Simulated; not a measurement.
Ideal-gas functions of CH5NSSe, SMILES `NC(S)[SeH]` at 298.15 K and 1 bar, from a frequency run at PBE0-D4/def2-TZVP.

Molar mass 142.08 g/mol, point group C1 (symmetry number 1), electronic degeneracy 1, moments of inertia 83.934, 265.136, 332.747 u Å². Harmonic wavenumbers (cm⁻¹, unscaled): 193, 220, 268, 302, 318, 385, 499, 720, 790, 811, 935, 1117, 1191, 1225, 1375, 1651, 2437, 2725, 3102, 3537, 3629.

Use S(trans) = R[1.5 ln M + 2.5 ln T − 1.1517]; rotational temperatures θ = 24.2544 K / I; S(rot) = R[ln(√π/σ · √(T³/θAθBθC)) + 1.5]; for each mode x = 1.438777 ν̃/T, S = R[x/(eˣ − 1) − ln(1 − e⁻ˣ)] and H = RT x/(eˣ − 1); 1 cm⁻¹ = 0.0119627 kJ/mol; R = 8.31446 J/(mol·K).

Question: By hand: the entropy, in J/(mol·K).

Answer: Translation 170.7. Rotation: θ = 0.289, 0.0915, 0.0729 K, giving 114.3. Vibration, mode by mode: 9.20, 8.20, 6.73, 5.88, 5.52, 4.27, 2.76, 1.19, 0.90, 0.83, 0.51, 0.24, 0.18, 0.16, 0.08, 0.03, 0.00, 0.00, 0.00, 0.00, 0.00, in all 46.7. Electronic 0.0. Sum 331.7 J/(mol·K).

Question: By hand: H − E and G − E in kJ/mol, counted from the electronic energy.

Answer: Zero-point energy ½ × 27430 × 0.0119627 = 164.1; thermal vibration 8.7; translation, rotation and pV give 4 RT = 9.9. H − E = 182.7 kJ/mol, and G − E = 182.7 − 298.15 × 331.7/1000 = 83.8 kJ/mol.

Vibration gives 14 % of the entropy. The sum counts one conformer and one mirror image; others add a mixing term.

Wall times of runs on this molecule (9 atoms): PBE0-D4/def2-TZVP relaxation, 21 s; PBE0-D4/def2-TZVP vibrational analysis, 91 s. They ran on 4 threads of Arm Neoverse V2. The hosts were shared, so the times are rough. The program was a development build.
